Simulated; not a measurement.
Dispersion coefficients C6 (hartree bohr^6) between ground-configuration atoms and ions, from the Casimir-Polder integral (3/pi) of alpha_A(iw) alpha_B(iw). All-electron calculation, non-relativistic Kohn-Sham, PBE, spin-polarised, spherical densities, point nucleus. Program: a radial shooting solver on a logarithmic mesh with Libxc functionals. Response by self-consistent Sternheimer equations with the Hartree and adiabatic LDA kernel.

C6,Ne,Mg2+,Al3+,Si4+,P5+,S6+,Cl7+,Ar8+
Ne,7.488,,,,,,,
Mg2+,1.951,0.6232,,,,,,
Al3+,1.183,0.4019,0.2650,,,,,
Si4+,0.7647,0.2721,0.1827,0.1280,,,,
P5+,0.5179,0.1912,0.1303,0.09249,0.06764,,,
S6+,0.3640,0.1383,0.09551,0.06856,0.05065,0.03829,,
Cl7+,0.2636,0.1026,0.07159,0.05190,0.03869,0.02949,0.02288,
Ar8+,0.1958,0.07770,0.05471,0.04000,0.03006,0.02307,0.01803,0.01429

Static polarisabilities (bohr^3): Ne ([Ne]) 3.104, Mg2+ ([Ne]) 0.5145, Al3+ ([Ne]) 0.2834, Si4+ ([Ne]) 0.1714, P5+ ([Ne]) 0.1107, S6+ ([Ne]) 0.07504, Cl7+ ([Ne]) 0.05285, Ar8+ ([Ne]) 0.03838. The combination rule 2 Ca Cb / ((alpha_b/alpha_a) Ca + (alpha_a/alpha_b) Cb) gives 0.03858 for Cl7+-P5+, against 0.03869 from the integral.

Cost: 8 timed runs behind this took 0.29 to 0.31 s of wall time each (median 0.3 s), on one thread (processor not recorded).
